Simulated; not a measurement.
Geometry optimisation, DFT PBEsol, scalar-relativistic, plane waves, PAW.

Input file:

```yaml
crystal:
  lattice:
    - [7.53, 0.0, 0.0]
    - [-3.765, 6.521171, 0.0]
    - [0.0, 0.0, 13.0]
  atoms:
    - { symbol: B, position: [0.0, 0.0, 0.0769231] }
    - { symbol: "N", position: [0.2222222, 0.1111111, 0.0769231] }
    - { symbol: B, position: [0.0, 0.3333333, 0.0769231] }
    - { symbol: "N", position: [0.2222222, 0.4444444, 0.0769231] }
    - { symbol: B, position: [0.0, 0.6666667, 0.0769231] }
    - { symbol: "N", position: [0.2222222, 0.7777778, 0.0769231] }
    - { symbol: B, position: [0.3333333, 0.0, 0.0769231] }
    - { symbol: "N", position: [0.5555556, 0.1111111, 0.0769231] }
    - { symbol: B, position: [0.3333333, 0.3333333, 0.0769231] }
    - { symbol: "N", position: [0.5555556, 0.4444444, 0.0769231] }
    - { symbol: B, position: [0.3333333, 0.6666667, 0.0769231] }
    - { symbol: "N", position: [0.5555556, 0.7777778, 0.0769231] }
    - { symbol: B, position: [0.6666667, 0.0, 0.0769231] }
    - { symbol: "N", position: [0.8888889, 0.1111111, 0.0769231] }
    - { symbol: B, position: [0.6666667, 0.3333333, 0.0769231] }
    - { symbol: "N", position: [0.8888889, 0.4444444, 0.0769231] }
    - { symbol: B, position: [0.6666667, 0.6666667, 0.0769231] }
    - { symbol: "N", position: [0.8888889, 0.7777778, 0.0769231] }
    - { symbol: Ti, position: [0.7723667, 0.8859411, 0.2353846], spin: 1.0 }
magnetization:
  spin_polarized: true
basis:
  ecutwfc: 420.0
kpoints:
  mp_grid: { grid: [2, 2, 1] }
hamiltonian:
  xc: pbesol
scf:
  occupations: { method: gaussian, width: 0.02 }
  lower_state_search: "off"
relax:
  f_tol: 0.03
  max_steps: 60
  adjacent_minimum: "off"
output:
  write_density: true
  write_potential: true
  elf: true
  volumetric_format: npy
```

Launched with:

```bash
$ dft run input.yaml --threads 2 --pin off --max-ram 5120MiB --backend cpu --events-out ev --progress --plain --runs-dir out
```

Q: Where does it end, and by what steps?

A: The run converged. Limits of this set-up: slab without dipole correction, a typed lattice constant that wasn't relaxed here. After 4 steps the energy has fallen by 0.082 eV; Ti19 moved furthest, 0.11 Å.

```
step  energy less start (eV)  largest force component (eV/Å)  accepted
   0                  0.0000                           0.760       yes
   1                 -0.0617                           0.415       yes
   2                 -0.0797                           0.131       yes
   3                 -0.0820                           0.048       yes
   4                 -0.0822                           0.003       yes
```

```xyz
19
Lattice="7.5300 0.0000 0.0000 -3.7650 6.5212 0.0000 0.0000 0.0000 13.0000" Properties=species:S:1:pos:R:3
B 0.016 0.009 1.010
N 1.263 0.729 0.963
B -1.256 2.181 1.034
N -0.001 2.897 1.024
B -2.504 4.342 1.034
N -1.256 5.071 1.024
B 2.508 0.003 0.980
N 3.754 0.729 0.963
B 1.257 2.171 0.980
N 2.509 2.886 0.963
B -0.009 4.342 1.034
N 1.255 5.072 1.025
B 5.001 0.009 1.010
N 6.273 0.722 1.025
B 3.760 2.171 0.980
N 5.018 2.897 1.023
B 2.509 4.326 1.010
N 3.762 5.072 1.025
Ti 2.507 5.795 2.954
```

Whether the end is a true minimum wasn't checked by a vibrational analysis.

The run took 19 s on 2 threads of AMD EPYC 9R45 96-Core Processor (Zen 5), on a shared host, peak memory 1.2 GiB.
